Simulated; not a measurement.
Reactions of C2H6ClSc (`[CH3][Sc]([CH3])[Cl]`).

Program: an electronic-structure code. Geometries: PBE0-D4/def2-TZVP. ΔE: electronic, gas phase. CCSD(T)/CBS adds triple-zeta CCSD(T) − MP2 to the extrapolated MP2 energy (def2 sets, frozen cores). DFT in def2-TZVPP. B3LYP here is the variant with VWN-RPA as its local correlation; programs differ in this. def2 core potentials past Kr. For Nb, Sc, Sn, V, W, Y outer-core shells are correlated without core-valence functions, which leaves a few kJ/mol of doubt a bond. Scalar relativity is left out up to krypton. One conformer a species, not always the lowest.

```
                                                                                                   reaction  CCSD(T)/CBS(def2) (kJ/mol)
      `[CH3][Sc]([CH3])[Cl]` + `[O]=[W](=[O])([F])[Cl]` → `[CH3][Sc]([F])[Cl]` + `[CH3][W](=[O])(=[O])[Cl]`                           ?
                          `[CH3][Sc]([CH3])[Cl]` + `F[SiH2][SnH3]` → `[CH3][Sc]([F])[Cl]` + `C[SiH2][SnH3]`                        -125
              `[CH3][Sc]([CH3])[Cl]` + `[CH3][Y]([CH3])[F]` → `[CH3][Sc]([CH3])[F]` + `[CH3][Y]([CH3])[Cl]`                          -7
`[CH3][Sc]([CH3])[Cl]` + `[NH2][Nb](=[O])([Cl])[Cl]` → `[CH3][Sc]([CH3])[NH2]` + `[O]=[Nb]([Cl])([Cl])[Cl]`                           ?
  `[CH3][Sc]([CH3])[Cl]` + `[CH3][V]([CH3])(=[O])[F]` → `[CH3][Sc]([CH3])[CH3]` + `[CH3][V](=[O])([F])[Cl]`                          92
                            `[CH3][Sc]([CH3])[Cl]` + `[SiH3]OC1CO1` → `[CH3][Sc]([Cl])[O][SiH3]` + `CC1CO1`                        -251
```

Q: Fill in the missing values. (An estimate is asked.)

A: Computed: `[CH3][Sc]([CH3])[Cl]` + `[O]=[W](=[O])([F])[Cl]` → `[CH3][Sc]([F])[Cl]` + `[CH3][W](=[O])(=[O])[Cl]`: -129.3 kJ/mol; `[CH3][Sc]([CH3])[Cl]` + `[NH2][Nb](=[O])([Cl])[Cl]` → `[CH3][Sc]([CH3])[NH2]` + `[O]=[Nb]([Cl])([Cl])[Cl]`: +72.3 kJ/mol.

Largest T1 diagnostic: 0.031, for `[CH3][V](=[O])([F])[Cl]`, so its coupled-cluster energy is less sure.

Wall-clock times of runs on species here (5 to 13 atoms): PBE0-D4/def2-TZVPP single point (18 runs), 2.1 to 7.5 s each on 2 to 4 threads, plus one NVIDIA H100 GPU for one of the runs; CCSD(T)/def2-TZVPP single point (18 runs), 7 s to 13 min each on 2 to 4 threads, plus one NVIDIA H100 GPU for one of the runs. They ran on various AMD EPYC, Arm Neoverse and Intel Xeon processors (where recorded). Some hosts and some GPUs were shared, and the program was a development build.
